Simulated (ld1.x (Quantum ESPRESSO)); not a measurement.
## Configuration tests for einsteinium (TM semilocal)

```json
{
 "Element": "Es (Z = 99)",
 "Generator": "ld1.x (Quantum ESPRESSO) 7.5",
 "Type": "norm-conserving Troullier–Martins (semilocal form)",
 "Functional": "LDA (PZ)",
 "Relativity": "scalar-relativistic",
 "Frozen core": "[Rn]",
 "Valence charge": "13",
 "Reference configuration": "5f11 6d0 7s2 7p0",
 "Partial waves": "7s (bound): rc 3.50 bohr; 7p (bound, empty): rc 4.05 bohr; 5f (bound): rc 1.20 bohr; 6d (bound, empty): rc 3.40 bohr",
 "Local potential": "the d channel",
 "Core correction": "none"
}
```

Energies are relative to the spin-unpolarised reference configuration 5f11 6d0 7s2 7p0; without spin polarisation the order of configurations can differ from experiment. Spin-polarised rows fill each open shell by Hund’s rule, majority spin first.

(1) Give the all-electron excitation energy and the error of the potential for: 5f11 6d0 7s1 7p0; 5f11 6d0 7s0 7p0; 5f10 6d0 7s0 7p0; 5f9 6d0 7s0 7p0; 5f11 6d0.5 7s1.5 7p0; 5f12 6d0 7s0 7p0; 5f11 6d0 7s1.5 7p0; 5f11 6d0 7s2 7p0 (spin-polarised); 5f11 6d0 7s1 7p0 (spin-polarised).

Levels in the configuration 5f10 6d0 7s0 7p0:

```
level  all-electron (eV)  pseudo (eV)
   5f            -34.123      -35.378
```

Results:

(1)

```
            valence configuration  charge  ΔE all-electron (eV)  error AE − PS (meV)
                 5f11 6d0 7s1 7p0      +1                 6.936                  +15
                 5f11 6d0 7s0 7p0      +2                19.681                 +154
                 5f10 6d0 7s0 7p0      +3                46.286                 -341
                  5f9 6d0 7s0 7p0      +4                88.533                -2433
             5f11 6d0.5 7s1.5 7p0       0                 1.705                 -1.2
                 5f12 6d0 7s0 7p0      +1                 6.938                 -292
               5f11 6d0 7s1.5 7p0    +0.5                 2.773                 +1.6
5f11 6d0 7s2 7p0 (spin-polarised)       0                -1.139                +1491
5f11 6d0 7s1 7p0 (spin-polarised)      +1                 5.547                +1541
```

Cost: the run behind this took 2.4 s of wall time on one thread (processor not recorded).
